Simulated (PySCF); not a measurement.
ClGe, charge +1, singlet, geometry from GFN2-xTB (a state made from the parent by changing its charge). Base run: DF-TPSS/6-31G (PySCF).

Here is a job for PySCF.
```python
from pyscf import gto, scf, dft

mol = gto.Mole()
mol.atom = '''
    Cl   -0.00000000   -0.00000000   -1.31702698
    Ge    0.00000000    0.00000000    0.69967058
'''
mol.basis = '6-31g'
mol.charge = 1
mol.verbose = 5
mol.build()

mf = dft.RKS(mol)
mf.xc = 'tpss'
mf = mf.density_fit(auxbasis='def2-universal-jkfit')
mf.kernel()
```

Each row names what was changed in the base input (with any setting that the change needs).

```json
[
 {"change": "base", "basis functions": "40", "E (Eh)": "-2536.50719", "HOMO (eV)": "-15.10", "HOMO-LUMO gap (eV)": "4.65"},
 {"change": "basis = LANL2DZ", "basis functions": "16", "E (Eh)": "-18.40945", "HOMO (eV)": "-15.44", "HOMO-LUMO gap (eV)": "4.76"},
 {"change": "basis = pcseg-0", "basis functions": "35", "E (Eh)": "-2533.77160", "HOMO (eV)": "-15.24", "HOMO-LUMO gap (eV)": "4.63"},
 {"change": "basis = 3-21G", "basis functions": "35", "E (Eh)": "-2524.58854", "HOMO (eV)": "-14.97", "HOMO-LUMO gap (eV)": "4.65"},
 {"change": "basis = pcseg-1", "basis functions": "45", "E (Eh)": "-2536.66827", "HOMO (eV)": "-15.13", "HOMO-LUMO gap (eV)": "4.81"},
 {"change": "basis = cc-pV(D+d)Z", "basis functions": "50", "E (Eh)": "-2536.89811", "HOMO (eV)": "-15.11", "HOMO-LUMO gap (eV)": "4.82"},
 {"change": "basis = aug-pcseg-1", "basis functions": "63", "E (Eh)": "-2536.67149", "HOMO (eV)": "-15.10", "HOMO-LUMO gap (eV)": "4.82"},
 {"change": "basis = def2-SVPD", "basis functions": "65", "E (Eh)": "-2536.52586", "HOMO (eV)": "-15.18", "HOMO-LUMO gap (eV)": "4.88"},
 {"change": "basis = pcseg-2", "basis functions": "77", "E (Eh)": "-2536.98543", "HOMO (eV)": "-15.05", "HOMO-LUMO gap (eV)": "4.81"},
 {"change": "basis = cc-pVTZ", "basis functions": "77", "E (Eh)": "-2536.98426", "HOMO (eV)": "-15.03", "HOMO-LUMO gap (eV)": "4.82"},
 {"change": "basis = def2-TZVP", "basis functions": "85", "E (Eh)": "-2536.93880", "HOMO (eV)": "-15.03", "HOMO-LUMO gap (eV)": "4.82"},
 {"change": "basis = def2-TZVPD", "basis functions": "100", "E (Eh)": "-2536.93963", "HOMO (eV)": "-15.03", "HOMO-LUMO gap (eV)": "4.82"},
 {"change": "basis = aug-cc-pVTZ", "basis functions": "109", "E (Eh)": "-2536.98481", "HOMO (eV)": "-15.03", "HOMO-LUMO gap (eV)": "4.82"}
]
```

Totals compare only among sets that treat the same electrons; sets with core potentials leave the core out.
